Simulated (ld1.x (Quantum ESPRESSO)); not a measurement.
**Pseudopotential generation for hydrogen (H): TM, LDA (PZ), scalar-relativistic.**

Input for ld1.x (Quantum ESPRESSO) 7.5:

```
&input
   title='H', zed=1., rel=1, dft='PZ', iswitch=3,
   config='1s1 2p-2',
   nld=2, rlderiv=0.85, eminld=-2.0, emaxld=5.0, deld=0.02
 /
 &inputp
   pseudotype=2, tm=.true., lloc=0,
   nlcc=.false.,
   file_pseudopw='H.UPF', file_wfcaegen='ae.wfc', file_wfcncgen='nc.wfc', file_beta='beta', file_chi='chi'
 /
2
2P  2  1  -2.00   0.35  0.75  0.75  0.0
1S  1  0   1.00   0.00  0.70  0.70  0.0
 &test
   configts(1)='1s1'
 /
```

Command:

```bash
ld1.x < H.in > H.out
```

Resulting log (shortened: banner, matrices, multipoles, cross overlaps and the repeated all-electron block are left out):

```
Program LD1 v.7.5
     --------------------------- All-electron run ----------------------------

     H
     scalar relativistic calculation

     atomic number is  1.00
     dft =PZ   lsd =0 sic =0 latt =0  beta=0.20 tr2=1.0E-14
     Exchange-correlation= PZ
                           (   1   1   0   0   0   0   0)
     mesh = 929 r(mesh) =  99.48432 a.u. xmin = -7.00 dx = 0.01250
     1 Ry =  13.60569312 eV, c = 137.03599908

     n l     nl                  e(Ry)          e(Ha)          e(eV)
     1 0     1S 1( 1.00)        -0.4673        -0.2337        -6.3583

     final scf error:  5.8E-15 reached in  16 iterations

     Etot =      -0.891795 Ry,      -0.445897 Ha,     -12.133489 eV

     Ekin =       0.849687 Ry,       0.424844 Ha,      11.560585 eV
     Encl =      -1.841622 Ry,      -0.920811 Ha,     -25.056546 eV
     Eh   =       0.565570 Ry,       0.282785 Ha,       7.694965 eV
     Exc  =      -0.465430 Ry,      -0.232715 Ha,      -6.332492 eV

     normalization and overlap integrals

     s(1S/1S) =  1.000000  <r> =   1.6733  <r2> =    3.8158  r(max) =   1.0513

     ------------------------ End of All-electron run ------------------------

     --------------------- Generating NC pseudopotential ---------------------

      Generating local pot.: lloc=0, matching radius rcloc =   0.7000

      Wfc   2P  rcut= 0.741  Using Troullier-Martins method

     ------------------- End of pseudopotential generation -------------------

     Computing logarithmic derivative in   0.84474
     Computing logarithmic derivative in   0.84474
     Computing the partial wave expansion
       no projector for channel:   0
     R is outside the sphere for l=    1 j= 0.00

     ---------------------- Testing the pseudopotential ----------------------

     H
     scalar relativistic calculation

     atomic number is  1.00   valence charge is  1.00
     dft =PZ   lsd =0 sic =0 latt =0  beta=0.20 tr2=1.0E-14
     mesh = 929 r(mesh) =  99.48432 xmin = -7.00 dx = 0.01250

     n l     nl             e AE (Ry)        e PS (Ry)    De AE-PS (Ry)
     1 0     1S   1( 1.00)       -0.46733       -0.46733        0.00001

     eps = 9.1E-15  iter = 10

     Etot =      -0.891795 Ry,      -0.445897 Ha,     -12.133489 eV
     Etotps =    -0.891766 Ry,      -0.445883 Ha,     -12.133092 eV

     Ekin =       0.843540 Ry,       0.421770 Ha,      11.476944 eV
     Encl =      -1.835495 Ry,      -0.917747 Ha,     -24.973178 eV
     Ehrt =       0.565495 Ry,       0.282747 Ha,       7.693951 eV
     Ecxc =      -0.465306 Ry,      -0.232653 Ha,      -6.330808 eV

     ---------------------- End of pseudopotential test ----------------------
```

Generation and configuration tests took about 0.3 s on one core of a shared server CPU.
